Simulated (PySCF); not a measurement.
Lowest triplet excitation (TDA) (eV) of eight compounds of closed-shell metals: TDA-PBE beside TDA-PBE0, computed with PySCF for isolated molecules in the bases named; differences from unrounded values. The eight are the first of their class met in an unordered collection, after screening for sound electronic states; none was chosen by its value. Each molecule has one DFT geometry for both levels.

```
molecule                                                                                                                                       basis  TDA-PBE0
-----------------------------------------------------------------------------------------------------------------------------------------  ---------  --------
Ga(Cl)(OMe)(NH2) (CH5ClGaNO), SMILES [Ga]([O]C)([NH2])[Cl]                                                                                 def2-SVPD      5.09
Al(H)(NH2)(NMe2) (C2H9AlN2), SMILES [AlH]([N](C)C)[NH2]                                                                                    def2-SVPD      4.62
Al(H)(NCO)(OMe) (C2H4AlNO2), SMILES C[O][AlH][N]=C=O                                                                                       def2-SVPD      5.67
Al(F)(OH)2(OH2) (AlFH4O3), SMILES O.[OH][Al]([OH])[F] (of its parts, which are bonded in the computed structure), neutral, multiplicity 1  def2-SVPD      6.71
CH3AlF2S, SMILES C[S][Al]([F])[F]                                                                                                          def2-SVPD      4.81
Mg(SeH)(GeH3) (GeH₄MgSe), SMILES [GeH3][Mg][SeH]                                                                                           def2-SVPD      4.04
C₃H₉Ga, SMILES [CH3][Ga]([CH3])[CH3]                                                                                                       def2-SVPD      5.08
Zn(Cl)(OSiH3) (ClH3OSiZn), SMILES [SiH3][O][Zn][Cl]                                                                                        def2-SVPD      5.15
```

Task: Estimate the TDA-PBE values and say how TDA-PBE differs from TDA-PBE0 over the set. (Estimate from the structure and the level; the computed values follow.)

Result: 
```tsv
molecule	TDA-PBE	difference
Ga(Cl)(OMe)(NH2) (CH5ClGaNO), SMILES [Ga]([O]C)([NH2])[Cl]	4.38	-0.70
Al(H)(NH2)(NMe2) (C2H9AlN2), SMILES [AlH]([N](C)C)[NH2]	4.08	-0.55
Al(H)(NCO)(OMe) (C2H4AlNO2), SMILES C[O][AlH][N]=C=O	4.85	-0.82
Al(F)(OH)2(OH2) (AlFH4O3), SMILES O.[OH][Al]([OH])[F] (of its parts, which are bonded in the computed structure), neutral, multiplicity 1	5.52	-1.19
CH3AlF2S, SMILES C[S][Al]([F])[F]	4.27	-0.53
Mg(SeH)(GeH3) (GeH₄MgSe), SMILES [GeH3][Mg][SeH]	3.59	-0.45
C₃H₉Ga, SMILES [CH3][Ga]([CH3])[CH3]	4.68	-0.40
Zn(Cl)(OSiH3) (ClH3OSiZn), SMILES [SiH3][O][Zn][Cl]	4.32	-0.83
```
TDA-PBE lies below TDA-PBE0 in 8 and above it in 0 of the eight; the mean signed difference is -0.68 and the largest -1.19 eV.
